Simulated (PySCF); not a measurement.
C₃H₂F₃ (SMILES F/C=C/[C](F)F), doublet (typed; the unrestricted solution is spin-contaminated), geometry from GFN2-xTB; HF/6-31G, IEF-PCM(water) (PySCF).

Here is a job for PySCF.
```python
from pyscf import gto, scf, solvent

mol = gto.M(
    atom='''
F     2.637444   -0.202212    0.179389
C     1.421884    0.319453    0.005731
C     0.315763   -0.484001    0.119108
C    -0.969483   -0.051154   -0.039295
F    -2.033512   -0.833290    0.071734
F    -1.324679    1.196850   -0.322671
H     1.427290    1.372722   -0.217639
H     0.450451   -1.530642    0.348319
''',
    basis='6-31g',
    charge=0,
    spin=1,
    verbose=4,
)

mf = scf.UHF(mol)
mf = mf.PCM()
mf.with_solvent.method = 'IEF-PCM'
mf.with_solvent.eps = 78.3553
mf.kernel()
```

**Question.** Predict the main parts of the log of this PySCF run.

**Answer.** 
```
PySCF version 2.14.0

[INPUT] verbose = 4
[INPUT] num. atoms = 8
[INPUT] num. electrons = 47
[INPUT] charge = 0
[INPUT] spin (= nelec alpha-beta = 2S) = 1
[INPUT] symmetry False subgroup None
[INPUT] Mole.unit = angstrom
[INPUT] Symbol           X                Y                Z      unit          X                Y                Z       unit  Magmom
[INPUT]  1 F      2.637444000000  -0.202212000000   0.179389000000 AA    4.984046828877  -0.382125299101   0.338996079760 Bohr   0.0
[INPUT]  2 C      1.421884000000   0.319453000000   0.005731000000 AA    2.686971340901   0.603678679671   0.010830020420 Bohr   0.0
[INPUT]  3 C      0.315763000000  -0.484001000000   0.119108000000 AA    0.596705590271  -0.914629334016   0.225081499245 Bohr   0.0
[INPUT]  4 C     -0.969483000000  -0.051154000000  -0.039295000000 AA   -1.832057352422  -0.096667050176  -0.074256788065 Bohr   0.0
[INPUT]  5 F     -2.033512000000  -0.833290000000   0.071734000000 AA   -3.842780751017  -1.574689882339   0.135557613820 Bohr   0.0
[INPUT]  6 F     -1.324679000000   1.196850000000  -0.322671000000 AA   -2.503280512963   2.261718712186  -0.609759818340 Bohr   0.0
[INPUT]  7 H      1.427290000000   1.372722000000  -0.217639000000 AA    2.697187200330   2.594068625165  -0.411278104024 Bohr   0.0
[INPUT]  8 H      0.450451000000  -1.530642000000   0.348319000000 AA    0.851229022536  -2.892494174757   0.658227513982 Bohr   0.0

nuclear repulsion = 222.852900924092
number of shells = 34
number of NR pGTOs = 140
number of NR cGTOs = 58
basis = 6-31g
ecp = {}

******** <class 'pyscf.solvent._attach_solvent.PCMUHF'> ********
method = PCMUHF
initial guess = minao
damping factor = 0
level_shift factor = 0
DIIS = <class 'pyscf.scf.diis.CDIIS'>
diis_start_cycle = 1
diis_space = 8
diis_damp = 0
SCF conv_tol = 1e-09
SCF conv_tol_grad = None
SCF max_cycles = 50
direct_scf = True
direct_scf_tol = 1e-13
number electrons alpha = 24  beta = 23
******** <class 'pyscf.solvent.pcm.PCM'> (In testing) ********

WARN: PCM is an experimental feature. It is still in testing.
Features and APIs may be changed in the future.

lebedev_order = 29 (302 grids per sphere)
eps = 78.3553
frozen = False
Set gradient conv threshold to 3.16228e-05
PCM E_diel = -0.000510864639940648
Solvent Energy = -0.000510864639940648
init E= -414.078725919192

PCM E_diel = -0.0124630155304275
Solvent Energy = -0.0124630155304275
cycle= 1 E= -412.714085999167  delta_E= 1.36  |g|= 0.531  |ddm|= 1.97
PCM E_diel = -0.00621769237258834
Solvent Energy = -0.00621769237258834
cycle= 2 E= -412.843362545885  delta_E= -0.129  |g|= 0.304  |ddm|= 0.722
PCM E_diel = -0.00807199352214574
Solvent Energy = -0.00807199352214574
cycle= 3 E= -412.880544793082  delta_E= -0.0372  |g|= 0.0672  |ddm|= 0.269
PCM E_diel = -0.00808758337414857
Solvent Energy = -0.00808758337414857
cycle= 4 E= -412.887303906867  delta_E= -0.00676  |g|= 0.0373  |ddm|= 0.11
PCM E_diel = -0.00826406179233466
Solvent Energy = -0.00826406179233466
cycle= 5 E= -412.890958939529  delta_E= -0.00366  |g|= 0.0222  |ddm|= 0.0958
PCM E_diel = -0.0084096142692825
Solvent Energy = -0.0084096142692825
cycle= 6 E= -412.892682181248  delta_E= -0.00172  |g|= 0.00692  |ddm|= 0.101
PCM E_diel = -0.00844226882669915
Solvent Energy = -0.00844226882669915
cycle= 7 E= -412.892770162242  delta_E= -8.8e-05  |g|= 0.00297  |ddm|= 0.0184
PCM E_diel = -0.0084472235145879
Solvent Energy = -0.0084472235145879
cycle= 8 E= -412.89278830765  delta_E= -1.81e-05  |g|= 0.00102  |ddm|= 0.00836
PCM E_diel = -0.00845177706427558
Solvent Energy = -0.00845177706427558
cycle= 9 E= -412.892790815743  delta_E= -2.51e-06  |g|= 0.00038  |ddm|= 0.00335
PCM E_diel = -0.00845153687500759
Solvent Energy = -0.00845153687500759
cycle= 10 E= -412.892791111553  delta_E= -2.96e-07  |g|= 0.000211  |ddm|= 0.000985
PCM E_diel = -0.00845150904224081
Solvent Energy = -0.00845150904224081
cycle= 11 E= -412.892791183622  delta_E= -7.21e-08  |g|= 8.66e-05  |ddm|= 0.000501
PCM E_diel = -0.00845180394215075
Solvent Energy = -0.00845180394215075
cycle= 12 E= -412.892791202059  delta_E= -1.84e-08  |g|= 3.31e-05  |ddm|= 0.000317
PCM E_diel = -0.0084518230590276
Solvent Energy = -0.0084518230590276
cycle= 13 E= -412.892791204207  delta_E= -2.15e-09  |g|= 1.84e-05  |ddm|= 8.77e-05
PCM E_diel = -0.00845204916472914
Solvent Energy = -0.00845204916472914
cycle= 14 E= -412.892791204824  delta_E= -6.16e-10  |g|= 7.25e-06  |ddm|= 5.78e-05
PCM E_diel = -0.00845204517137444
Solvent Energy = -0.00845204517137444
Extra cycle  E= -412.892791204886  delta_E= -6.26e-11  |g|= 4.6e-06  |ddm|= 1e-05
converged SCF energy = -412.892791204886  <S^2> = 0.97109958  2S+1 = 2.2100675
```
